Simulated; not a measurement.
Species: No24+. Configuration: [Xe] 4f14 5d10. All-electron calculation, scalar-relativistic Kohn-Sham, PBEsol, spin-polarised, spherical densities, finite nucleus; Fermi nuclear charge, rms radius 5.9 fm (estimated from 0.836 A^(1/3) + 0.57 fm). Program: a radial shooting solver on a logarithmic mesh with Libxc functionals.

Unscreened Slater integrals over Kohn-Sham orbitals (cm^-1). They are taken over the spin-up orbitals. Empty in this configuration: 6s.

integral,value
"F0(5d,5d)",300950
"F2(5d,5d)",160030
"F4(5d,5d)",110580
"F0(5d,5p)",314440
"F2(5d,5p)",166370
"G1(5d,5p)",209370
"G3(5d,5p)",133400
"F0(5d,5s)",328120
"G2(5d,5s)",148330
"F0(5d,6s)",235740
"G2(5d,6s)",40962
"F0(5p,5p)",330740
"F2(5p,5p)",178240
"F0(5p,5s)",347660
"G1(5p,5s)",226560
"F0(5p,6s)",241090
"G1(5p,6s)",26568
"F0(5s,5s)",369060
"F0(5s,6s)",246730
"G0(5s,6s)",16561
"F0(6s,6s)",206620

Cost: the run behind this took 0.31 s (wall time) on one thread (processor not recorded).
